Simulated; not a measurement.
Reaction (hydrogenolysis of the Si–O bond): `C=C(F)[SiH2]O` + H₂ → `C=C(F)[SiH3]` + H₂O

Computed with an electronic-structure code on PBE0-D4/def2-TZVP structures; ΔE is electronic, products minus reactants. CCSD(T)/CBS is the MP2 limit (def2-TZVPP, def2-QZVPP) plus CCSD(T) − MP2 in def2-TZVPP, frozen cores. This one scheme is used for every species. DFT in def2-TZVPP. Each species was taken in one conformer, which may not be the lowest.

CCSD(T)/CBS gives +0.72 eV.

Task: Another level gave +0.69 eV. Which?
A. CCSD/def2-TZVPP
B. MP2/def2-TZVPP
C. B2PLYP/def2-TZVPP
D. PBE0/def2-TZVPP

Result: A. CCSD/def2-TZVPP 0.69, PBE0 0.64, B2PLYP 0.74, MP2/def2-TZVPP 0.78 eV.

Largest T1 diagnostic among the species: 0.013.

The D4 term adds +0.05 eV with B3LYP and +0.03 eV with PBE0; it sums over pairs of atoms, weighted by their polarisabilities, and B3LYP, whose exchange is more repulsive, gets the larger term.

B3LYP here is the variant with VWN-RPA as its local correlation; programs differ in this.

CCSD(T)/CBS has its own doubt, a few kJ/mol and more with outer-core shells, so smaller differences from it don't rank the levels.

Wall times of runs on species here (2 to 10 atoms): CCSD(T)/def2-QZVPP single point (2 runs), 0.15 to 1.4 s each on 2 threads; CCSD(T)/def2-TZVPP single point (4 runs), 0.1 s to 2.4 min each on 2 to 4 threads. They ran on Arm Neoverse V1 or Arm Neoverse V2 (where recorded). Some hosts were shared, so the times are rough. The program was a development build.
